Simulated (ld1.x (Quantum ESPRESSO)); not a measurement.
## Logarithmic derivatives: Ce, ultrasoft

- Element: cerium (Ce)
- Generator: ld1.x (Quantum ESPRESSO) 7.5
- Type: ultrasoft
- Functional: PBE
- Relativity: scalar-relativistic
- Frozen core: [Kr] 4d10
- Valence charge: 12
- Reference configuration: 4f1 5s2 5p6 5d1 6s2 6p0
- Partial waves: 5s (bound): rcut 1.95, rcutus 2.00 bohr; 6s (bound): rcut 1.95, rcutus 2.00 bohr; 5p (bound): rcut 2.30, rcutus 2.55 bohr; 6p (bound, empty): rcut 2.30, rcutus 2.55 bohr; 5d (bound): rcut 2.35, rcutus 3.00 bohr; 5d channel at 0.1 Ry: rcut 2.35, rcutus 3.00 bohr; 4f (bound): rcut 1.00, rcutus 1.25 bohr; 4f channel at 2.5 Ry: rcut 1.00, rcutus 1.25 bohr
- Local potential: all-electron potential smoothed inside 2.70 bohr (lloc = -1)
- Core correction: Bessel-smoothed model core inside 1.10 bohr
- Augmentation charge: built from norm-conserving waves at rcut, not smoothed further

The phase is arctan(r·u′/u) with u = r·R(r), unwrapped; energies in Ry, scanned from -5 to 5 Ry. A pole is an energy at which the radial function vanishes at the test radius. The pseudo phase is shifted by a multiple of π to meet the all-electron one at the reference energy, and phase errors are pseudo minus all-electron; the curves can meet again beyond the range given. Levels narrower than the energy grid can be missing from the lists of poles.

Problem. For each channel, where are the poles, and over which energies does the pseudopotential scatter like the atom?

Solution.

| channel | radius (bohr) | reference energy (Ry) | poles, all-electron | poles, pseudo | unbroken range about the reference energy with phases within 0.05 rad | phase error 1 Ry above the reference energy (rad) |
| --- | --- | --- | --- | --- | --- | --- |
| s | 3.27 | -0.28 | -2.94, 1.98 | -3.05, -2.54, 3.11 | not even at the reference energy | +0.383 |
| p | 3.27 | -0.10 | -1.58, 3.04 | -2.77, -1.65, 4.08 | not even at the reference energy | +0.864 |
| d | 3.27 | -0.22 | 0.36, 4.94 | 0.27, 1.17 | not even at the reference energy | -0.031 |
| f | 3.27 | -0.40 | -0.36, 2.71 | -0.52, 2.60 | not even at the reference energy | -0.061 |

A Bessel basis up to 400 Ry misses an occupied level by 0.55 Ry, so cutoffs and ghosts were not judged. Its overlap operator is not positive definite in a basis up to 400 Ry (lowest eigenvalue p -0.01), so the file is unfit for use: the generalised eigenproblem breaks down once the basis is large enough, and its test numbers describe a broken file. The potential misses its own reference levels by up to 2.0 eV, so it is not fit for use.

Phases in the p channel:

```tsv
E (Ry)	all-electron	pseudo
-5.00	1.423	4.554
-4.48	1.412	4.537
-3.96	1.399	4.510
-3.44	1.381	4.441
-2.92	1.354	1.933
-2.40	1.298	1.399
-1.88	0.787	-0.409
-1.36	-1.701	-1.684
-0.84	-1.815	-1.765
-0.32	-1.931	-1.847
0.20	-2.186	-1.994
0.72	-3.165	-2.438
1.24	-4.238	-3.802
1.76	-4.515	-4.380
2.28	-4.625	-4.546
2.80	-4.689	-4.623
3.32	-4.737	-4.669
3.84	-4.780	-4.701
4.36	-4.828	-4.725
4.88	-4.896	-4.745
```

The run behind this took 1.7 s of wall time on one thread (processor not recorded).
